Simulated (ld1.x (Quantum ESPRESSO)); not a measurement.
Pseudopotential generation for zinc (Zn): TM, PBE, scalar-relativistic.

```json
{"Element": "Zn (Z = 30)", "Generator": "ld1.x (Quantum ESPRESSO) 7.5", "Type": "norm-conserving Troullier–Martins (Kleinman–Bylander form)", "Functional": "PBE", "Relativity": "scalar-relativistic", "Frozen core": "[Ne] 3s2", "Valence charge": "18", "Reference configuration": "3p6 3d10 4s2 4p0", "Partial waves": "4s (bound): rc 0.65 bohr; 3p (bound): rc 1.00 bohr; 3d (bound): rc 0.85 bohr", "Local potential": "all-electron potential smoothed inside 0.70 bohr (lloc = -1)", "Core correction": "a·sin(br)/r model core, default radius (core density twice the valence density)"}
```

All-electron outer shells of the reference configuration (PBE, scalar-relativistic, ld1.x):

```csv
shell,level (eV),outermost node (bohr),outermost maximum (bohr)
2p,-1004.03,–,0.15
3s,-129.23,0.28,0.59
3p,-83.40,0.25,0.59
3d,-10.14,–,0.57
4s,-5.98,0.85,2.09
4p,-1.12,0.92,3.08
```

(1) Does the generator finish with these settings?

## Answers

(1) No. ld1.x (Quantum ESPRESSO) 7.5 stopped with "run_pseudo: Errors in PS-KS equation": the pseudo-atom solver did not find the valence states with the expected number of nodes, which is the usual sign of a ghost state. The 4s radius of 0.65 bohr lies inside the outermost node of the all-electron wave at 0.85 bohr. Before that it printed "Warning: n=1, l=0 expected 0 nodes, found 1".

The calculation behind this lasted 0.6 s of wall time on one thread (processor not recorded).
